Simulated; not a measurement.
Consider the isomerisation: `FC1N[SiH2]1` → `N=C(F)[SiH3]`.

Gas-phase electronic energies from the program, PBE0-D4/def2-TZVP geometries. CBS: MP2 limit from def2 TZ/QZ plus the TZ coupled-cluster correction, frozen cores. Functionals use def2-TZVPP. HSE06 is defined as in plane-wave codes. Each species was taken in one conformer, which may not be the lowest.

| level | ΔE (kJ/mol) |
| --- | --- |
| r2SCAN | -41.7 |
| HSE06 | -34.4 |

(1) What does CCSD(T)/CBS give? (An estimate is asked.)

Largest T1 diagnostic among the species: 0.014.

Answers

(1) Computed: -45.5 kJ/mol. The listed levels differ from it by 3.8, 11.1 kJ/mol.

From BLYP to BHLYP (50 % exact exchange), in def2-TZVPP and without D4, ΔE moves by +10.2 kJ/mol. At CCSD(T), def2-SVP lies −19.6 kJ/mol from the extrapolated value and def2-TZVPP −6.2 kJ/mol.

CCSD(T)/CBS has its own doubt, a few kJ/mol and more with outer-core shells, so smaller differences from it don't rank the levels.

Wall times of runs on species here (8 atoms): CCSD(T)/def2-SVP single point (2 runs), 1.9 to 2.5 s each; PBE0-D4/def2-TZVP vibrational analysis (2 runs), 77 to 98 s each. They ran on 2 threads of Arm Neoverse V1 or Arm Neoverse V2. The hosts were shared, so the times are rough. The program was a development build.
